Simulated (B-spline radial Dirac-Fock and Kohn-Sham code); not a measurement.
## Form factor and incoherent scattering function of Pu⁷⁺

System: the Pu⁷⁺ ion, configuration [Xe] 4f14 5d10 5f3 6s2 6p4.

Input of the calculation (task.json; shells as n, l, electrons):

```json
{"items": [{
  "Z": 94,
  "q": 7,
  "cfg": [[1, 0, 2], [2, 0, 2], [2, 1, 6], [3, 0, 2], [3, 1, 6], [3, 2, 10], [4, 0, 2], [4, 1, 6], [4, 2, 10], [4, 3, 14], [5, 0, 2], [5, 1, 6], [5, 2, 10], [5, 3, 3], [6, 0, 2], [6, 1, 4]],
  "A": 244,
  "rrms": 5.8948,
  "do": ["scatter"],
  "s": [0.0, 0.05, 0.1, 0.15, 0.2, 0.25, 0.3, 0.35, 0.4, 0.45, 0.5, 0.6, 0.7, 0.8, 0.9, 1.0, 1.1, 1.2, 1.4, 1.6, 1.8, 2.0, 2.5, 3.0, 3.5, 4.0, 5.0, 6.0],
  "pz": [0, 0.1, 0.2, 0.3, 0.4, 0.5, 0.6, 0.8, 1.0, 1.2, 1.4, 1.6, 1.8, 2.0, 2.5, 3.0, 4.0, 5.0, 7.0, 10.0, 15.0, 20.0, 30.0, 40.0, 60.0, 100.0],
  "hv_scatter": [2000, 5000, 10000, 30000, 50000, 100000, 200000, 500000]
}]}
```

Launch: `python xray_run.py task.json out`

The computed values come from an atomic code on a B-spline grid: configuration-average Dirac-Fock orbitals. f₀ is the Fourier transform of the spherical electron density, S the Waller-Hartree incoherent function, and s = sin θ/λ. The electron scattering factor follows from the Mott-Bethe formula f_e = 0.023934 Å⁻¹·(Z − f₀)/s².

```
s (Å⁻¹)      f₀       S  f_e (Å)
      0  87.000   0.000        –
   0.05  86.343   0.653   73.301
    0.1  84.462   2.421   22.829
   0.15  81.593   4.860   13.198
    0.2  78.061   7.531    9.537
   0.25  74.196  10.162    7.584
    0.3  70.277  12.652    6.309
   0.35  66.493  14.984    5.374
    0.4  62.948  17.167    4.645
   0.45  59.679  19.219    4.056
    0.5  56.680  21.167    3.573
    0.6  51.386  24.848    2.833
    0.7  46.846  28.323    2.303
    0.8  42.907  31.593    1.911
    0.9  39.470  34.642    1.611
      1  36.449  37.457    1.377
    1.1  33.765  40.018    1.191
    1.2  31.347  42.314    1.041
    1.4  27.118  46.206    0.817
    1.6  23.556  49.464    0.659
    1.8  20.629  52.363    0.542
      2  18.320  55.029    0.453
    2.5  14.683  60.900    0.304
      3  12.592  65.615    0.216
    3.5  10.845  69.157    0.162
      4   9.195  71.800    0.127
      5   6.654  75.539    0.084
      6   5.299  78.133    0.059
```

f₀ starts at the number of electrons, 87, and has fallen to half at s ≈ 0.78 Å⁻¹. The sum of ⟨r²⟩ over the electrons is 36.05 bohr². For an ion f_e diverges as s goes to zero, because of the net charge.
